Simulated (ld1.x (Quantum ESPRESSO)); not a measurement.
## Pseudopotential generation for Mg: TM, PBE, scalar-relativistic.

The input file (ld1.x (Quantum ESPRESSO) 7.5):

```
&input
   title='Mg', zed=12., rel=1, dft='PBE', iswitch=3,
   config='[Ne] 3s2 3p0',
   nld=2, rlderiv=3.15, eminld=-2.0, emaxld=5.0, deld=0.02
 /
 &inputp
   pseudotype=2, tm=.true., lloc=-2, rcloc=2.40,
   nlcc=.false.,
   file_pseudopw='Mg.UPF', file_wfcaegen='ae.wfc', file_wfcncgen='nc.wfc', file_beta='beta', file_chi='chi'
 /
2
3S  1  0   2.00   0.00  2.60  2.60  0.0
3P  2  1   0.00   0.00  2.90  2.90  0.0
 &test
   configts(1)='3s2 3p0'
 /
```

Command:

```bash
ld1.x < Mg.in > Mg.out
```

Resulting log (shortened: banner, matrices, multipoles, cross overlaps and the repeated all-electron block are left out):

```
Program LD1 v.7.5
     --------------------------- All-electron run ----------------------------

     Mg
     scalar relativistic calculation

     atomic number is 12.00
     dft =PBE   lsd =0 sic =0 latt =0  beta=0.20 tr2=1.0E-14
     Exchange-correlation= PBE
                           (   1   4   3   4   0   0   0)
     mesh =1129 r(mesh) = 100.99726 a.u. xmin = -7.00 dx = 0.01250
     1 Ry =  13.60569312 eV, c = 137.03599908

     n l     nl                  e(Ry)          e(Ha)          e(eV)
     1 0     1S 1( 2.00)       -92.5826       -46.2913     -1259.6501
     2 0     2S 1( 2.00)        -5.8685        -2.9343       -79.8453
     2 1     2P 1( 6.00)        -3.4260        -1.7130       -46.6137
     3 0     3S 1( 2.00)        -0.3458        -0.1729        -4.7054
     3 1     3P 1( 0.00)        -0.0978        -0.0489        -1.3300

     final scf error:  8.8E-15 reached in  33 iterations

     Etot =    -400.560618 Ry,    -200.280309 Ha,   -5449.904849 eV

     Ekin =     401.022627 Ry,     200.511314 Ha,    5456.190804 eV
     Encl =    -960.774890 Ry,    -480.387445 Ha,  -13072.008314 eV
     Eh   =     191.866635 Ry,      95.933317 Ha,    2610.478556 eV
     Exc  =     -32.674991 Ry,     -16.337495 Ha,    -444.565895 eV

     normalization and overlap integrals

     s(1S/1S) =  1.000000  <r> =   0.1306  <r2> =    0.0230  r(max) =   0.0854
     s(2S/2S) =  1.000000  <r> =   0.6972  <r2> =    0.5856  r(max) =   0.5434
     s(2P/2P) =  1.000000  <r> =   0.6894  <r2> =    0.6113  r(max) =   0.4796
     s(3S/3S) =  1.000000  <r> =   3.1504  <r2> =   11.6544  r(max) =   2.5602
     s(3P/3P) =  1.000000  <r> =   4.5936  <r2> =   25.5117  r(max) =   3.4559

     ------------------------ End of All-electron run ------------------------

     --------------------- Generating NC pseudopotential ---------------------

      Generating local potential from pseudized AE potential:
      Matching radius rcloc =   2.4000
      Enforcing V''(0)=0 (lloc=-2)

      Local pseudo, rcloc= 2.375 Estimated cut-off energy=     4.94 Ry

      Wfc   3S  rcut= 2.625  Using Troullier-Martins method

      Wfc   3P  rcut= 2.901  Using Troullier-Martins method

     ------------------- End of pseudopotential generation -------------------

     Computing logarithmic derivative in   3.14673
     Computing logarithmic derivative in   3.14673
     Computing the partial wave expansion
     R is outside the sphere for l=    0 j= 0.00
     R is outside the sphere for l=    1 j= 0.00

     ---------------------- Testing the pseudopotential ----------------------

     Mg
     scalar relativistic calculation

     atomic number is 12.00   valence charge is  2.00
     dft =PBE   lsd =0 sic =0 latt =0  beta=0.20 tr2=1.0E-14
     mesh =1129 r(mesh) = 100.99726 xmin = -7.00 dx = 0.01250

     n l     nl             e AE (Ry)        e PS (Ry)    De AE-PS (Ry)
     1 0     3S   1( 2.00)       -0.34584       -0.34584        0.00000
     2 1     3P   1( 0.00)       -0.09776       -0.09776       -0.00000

     eps = 2.6E-15  iter =  4

     Etot =    -400.560618 Ry,    -200.280309 Ha,   -5449.904849 eV
     Etotps =    -1.654797 Ry,      -0.827399 Ha,     -22.514667 eV

     Ekin =       0.454735 Ry,       0.227368 Ha,       6.186986 eV
     Encl =      -2.864529 Ry,      -1.432264 Ha,     -38.973897 eV
     Ehrt =       1.148717 Ry,       0.574358 Ha,      15.629085 eV
     Ecxc =      -0.641948 Ry,      -0.320974 Ha,      -8.734148 eV
     Epseu=       0.248228 Ry,       0.124114 Ha,       3.377308 eV

     ---------------------- End of pseudopotential test ----------------------
```

Generation and configuration tests took about 0.91 s on one core of a shared server CPU.
